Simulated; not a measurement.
A set of 12 reactions (redistribution), with CCSD(T)/CBS values in kJ/mol:

```tsv
reaction	ΔE
`CBOCO` + `O[SiH2][SiH](O)S` → `CB[SiH](O)S` + `OCO[SiH2]O`	50.5
`[AlH2][NH][Si]1(Cl)CO1` + `NC[SiH2]F` → `F[Si]1(Cl)CO1` + `NC[SiH2][NH][AlH2]`	26.0
`COB(O)O` + `C[O][Mo](=[O])([OH])([Cl])[Cl]` → `COB(O)OC` + `[O]=[Mo]([OH])([OH])([Cl])[Cl]`	28.3
`[NH2][InH][NH2]` + `C[N](C)[In]([OH])[Cl]` → `C[N](C)[In]([NH2])[NH2]` + `[OH][InH][Cl]`	3.2
`N#[C][GaH][F]` + `CBF` → `[CH3][GaH][F]` + `N#CBF`	12.1
`NB(N)F` + `C[SiH2][SiH2]Cl` → `NB(F)[SiH2]Cl` + `C[SiH2]N`	54.6
`Cl[CH2][GeH2][SeH]` + `[NH2][AlH][CH2]Cl` → `Cl[CH2][AlH][SeH]` + `[NH2][GeH2][CH2]Cl`	25.7
`C#[C][Zr]([Cl])([Cl])[O]C` + `CC[SeH]` → `C[O][Zr]([CH3])([Cl])[Cl]` + `C#CC[SeH]`	56.7
`O[SiH2][O][AlH2]` + `CO[SiH2][SiH3]` → `C[O][AlH2]` + `O[SiH2]O[SiH2][SiH3]`	10.5
`BI` + `[CH3][GaH][CH2]F` → `FCBI` + `[CH3][GaH2]`	-23.6
`[OH][SnH]([Cl])[Br]` + `O[SiH2]C=S` → `[OH][SnH]([OH])[Cl]` + `S=C[SiH2]Br`	79.6
`C[SiH2][SiH2]F` + `C=N[SiH](O)Br` → `C[SiH2][SiH2]Br` + `C=N[SiH](O)F`	-28.2
```

Calculated with an electronic-structure code (gas phase, PBE0-D4/def2-TZVP geometries, no zero-point term in ΔE). CCSD(T)/CBS is the MP2 limit (def2-TZVPP, def2-QZVPP) plus CCSD(T) − MP2 in def2-TZVPP, frozen cores. This one scheme is used for every species. Functionals use def2-TZVPP. B3LYP here is the variant with VWN-RPA as its local correlation; programs differ in this. Elements past krypton have def2 core potentials. For Br, Ga, Ge, I, In, Mo, Se, Sn, Zr outer-core shells are correlated without core-valence functions, which leaves a few kJ/mol of doubt a bond. Scalar relativity is left out up to krypton. One conformer a species, not always the lowest. Close contacts that the SMILES don't draw, and that count in the energies: S···B 2.13 Å in `CB[SiH](O)S`; Cl···Al 2.70 Å in `[NH2][AlH][CH2]Cl`.

Problem. Give the mean, mean absolute and largest difference (level minus CCSD(T)/CBS, kJ/mol) for: PBE-D4, r2SCAN-D4, B3LYP-D4, B2PLYP, PBE, PBE0, HF/def2-TZVPP, CCSD/def2-TZVPP, HF/def2-QZVPP, MP2/def2-QZVPP, SCS-MP2/def2-QZVPP, HF/CBS(def2), MP2/CBS(def2), CCSD/CBS(def2). (Estimate.)

Solution. The calculation gave: 
```json
{"level": "PBE-D4", "mean": "-2.0", "mean absolute": "4.2", "largest": "-8.6"}
{"level": "r2SCAN-D4", "mean": "-0.6", "mean absolute": "3.4", "largest": "-8.1"}
{"level": "B3LYP-D4", "mean": "0.9", "mean absolute": "3.6", "largest": "8.1"}
{"level": "B2PLYP", "mean": "1.3", "mean absolute": "2.1", "largest": "6.4"}
{"level": "PBE", "mean": "-1.6", "mean absolute": "3.8", "largest": "-8.4"}
{"level": "PBE0", "mean": "-0.5", "mean absolute": "3.0", "largest": "7.8"}
{"level": "HF/def2-TZVPP", "mean": "6.3", "mean absolute": "8.6", "largest": "43.5"}
{"level": "CCSD/def2-TZVPP", "mean": "1.2", "mean absolute": "2.1", "largest": "6.2"}
{"level": "HF/def2-QZVPP", "mean": "6.3", "mean absolute": "8.7", "largest": "43.4"}
{"level": "MP2/def2-QZVPP", "mean": "-0.1", "mean absolute": "2.3", "largest": "-10.6"}
{"level": "SCS-MP2/def2-QZVPP", "mean": "0.7", "mean absolute": "1.7", "largest": "3.5"}
{"level": "HF/CBS(def2)", "mean": "6.3", "mean absolute": "8.7", "largest": "43.4"}
{"level": "MP2/CBS(def2)", "mean": "-0.3", "mean absolute": "2.1", "largest": "-10.1"}
{"level": "CCSD/CBS(def2)", "mean": "0.5", "mean absolute": "1.6", "largest": "7.1"}
```

The largest T1 diagnostic in the set is 0.024, for `[O]=[Mo]([OH])([OH])([Cl])[Cl]` (customary mark 0.02).

CCSD(T)/CBS is a level of theory with its own doubt, and the functionals carry their triple-zeta basis error, so these figures describe this set and don't rank the functionals.

Wall-clock times of runs on species here (4 to 16 atoms): PBE-D4/def2-TZVPP single point (48 runs), 0.6 to 9.5 s each on 2 to 4 threads, plus one NVIDIA H100 GPU for 3 of the runs; B3LYP-D4/def2-TZVPP single point (48 runs), 0.75 to 24 s each on 2 to 4 threads, plus one NVIDIA H100 GPU for 3 of the runs; r2SCAN-D4/def2-TZVPP single point (48 runs), 1.4 to 18 s each on 2 to 4 threads, plus one NVIDIA H100 GPU for 3 of the runs; MP2/def2-QZVPP single point (44 runs), 4.3 to 48 s each on 2 to 4 threads, plus one NVIDIA H100 GPU for 6 of the runs; PBE0-D4/def2-TZVP relaxation (48 runs), 3.9 s to 6.6 min each on 2 to 4 threads, plus one NVIDIA H100 GPU for 6 of the runs; PBE0-D4/def2-TZVP vibrational analysis (33 runs), 7.5 s to 7.8 min each on 2 to 4 threads, plus one NVIDIA H100 GPU for 4 of the runs. They ran on various AMD EPYC, Arm Neoverse and Intel Xeon processors (where recorded). Some hosts and some GPUs were shared with other jobs. The program was a development build.
